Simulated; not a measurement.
`[CH3][Ti]([OH])([OH])[OH]` + `C=COC(C)C` → `CC(C)[O][Ti]([OH])([OH])[OH]` + `C=CC`  (formal exchange of groups at a Ti–C bond)

Calculated with an electronic-structure code (gas phase, PBE0-D4/def2-TZVP geometries, no zero-point term in ΔE). CCSD(T)/CBS adds triple-zeta CCSD(T) − MP2 to the extrapolated MP2 energy (def2 sets, frozen cores). DFT in def2-TZVPP. For Ti outer-core shells are correlated without core-valence functions, which leaves a few kJ/mol of doubt a bond. Scalar relativity is left out up to krypton. One conformer a species, not always the lowest.

| level | ΔE (eV) |
| --- | --- |
| ωB97X-V | -1.77 |
| MP2/def2-TZVPP | -1.87 |
| SCS-MP2/def2-TZVPP | -1.86 |
| HF/CBS(def2) | -1.84 |

(1) What does CCSD(T)/CBS give? (An estimate is asked.)

Largest T1 diagnostic among the species: 0.023, so the coupled-cluster value is less sure than usual.

## Answers

(1) The calculation gave: -1.81 eV. The listed levels differ from it by 0.04, -0.06, -0.05, -0.03 eV.

Leaving LDA and LC-ωPBE aside and taking each functional with its dispersion term where it has one, the values, not all of them listed here, spread over 0.13 eV, from B2PLYP to ωB97M-V. LDA lies +0.08 eV from PBE without D4. At CCSD(T), def2-SVP lies −0.23 eV from the extrapolated value and def2-TZVPP −0.04 eV.

CCSD(T)/CBS has its own doubt, a few kJ/mol and more with outer-core shells, so smaller differences from it don't rank the levels.

Wall-clock times of runs on species here (9 to 18 atoms): PBE0-D4/def2-TZVPP single point (4 runs), 1.2 to 6.5 s each on 2 to 4 threads, plus one NVIDIA H100 GPU for 2 of the runs; PBE0-D4/def2-TZVP vibrational analysis (3 runs), 38 s to 2.8 min each on 2 to 4 threads, plus one NVIDIA H100 GPU for one of the runs. The processor was AMD EPYC 7R13 (where recorded). Some hosts and some GPUs were shared with other jobs. The program was a development build.
